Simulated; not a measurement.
Species: the platinum ion Pt+. Configuration: [Xe] 4f14 5d9. Method: scalar-relativistic Kohn-Sham, LDA (Slater exchange, Perdew-Wang correlation), spin-unpolarised, spherical densities, point nucleus; computed with a radial shooting solver on a logarithmic mesh with Libxc functionals.

Radial electron density D(r) = 4 pi r^2 rho(r):

r (bohr),D(r) (e/bohr)
0.001326,14.82
0.001769,22.18
0.00236,32.44
0.003147,45.99
0.004198,62.56
0.005599,80.63
0.007527,97.24
0.01004,106.8
0.01339,106.4
0.01786,99.01
0.02382,96.10
0.03177,110.3
0.04237,136.1
0.05652,144.9
0.07538,124.6
0.1005,113.9
0.1341,132.4
0.1788,121.1
0.2385,78.95
0.3182,79.09
0.4243,83.54
0.566,50.62
0.7609,25.92
1.015,19.01
1.354,12.05
1.805,5.621
2.408,2.064
3.212,0.5495
4.284,0.08681
5.713,0.006524

D(r) has 4 maxima, at r = 0.0114, 0.0530, 0.146, 0.382 bohr, and minima at 0.0222, 0.0951, 0.271 bohr, inside which lie 1.89, 11.06, 29.96 electrons.

The run behind this needed 0.21 s of wall time on one thread of Arm Neoverse N1. The host was shared, so the time is rough.
